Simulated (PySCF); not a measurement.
Input for PySCF:
```python
from pyscf import gto, scf, dft

mol = gto.Mole()
mol.atom = '''
    C    -1.153328    0.228734   -0.185273
    C     0.277296    0.190815    0.157747
    O     1.166441   -0.554330    0.039382
    H    -1.371203    1.065626   -0.857706
    H    -1.769831    0.375997    0.707873
    H    -1.412638   -0.723244   -0.670495
    H     0.478334    1.198967    0.670427
'''
mol.basis = '6-311g**'
mol.charge = 1
mol.spin = 1
mol.verbose = 4
mol.build()

mf = dft.UKS(mol)
mf.xc = 'b3lyp'
mf.kernel()
```

Problem. What is the computed Mulliken (on the basis functions themselves) charges in atom order (B3LYP/6-311G** run with PySCF)?

Solution. C1 -0.32, C2 0.23, O3 0.10, H4 0.24, H5 0.24, H6 0.23, H7 0.28

Problem. Give the <S^2> at the level B3LYP/6-311G**.

Solution. 0.757

Problem. Give the total energy at the level B3LYP/6-311G**.

Solution. -153.4995 Eh

Problem. Estimate the HOMO energy that B3LYP/6-311G** returns for this input.

Solution. -16.83 eV

Problem. Estimate the number of basis functions that B3LYP/6-311G** returns for this input.

Solution. 78

These values belong to the state on which the SCF converged, which isn't shown to be the lowest.
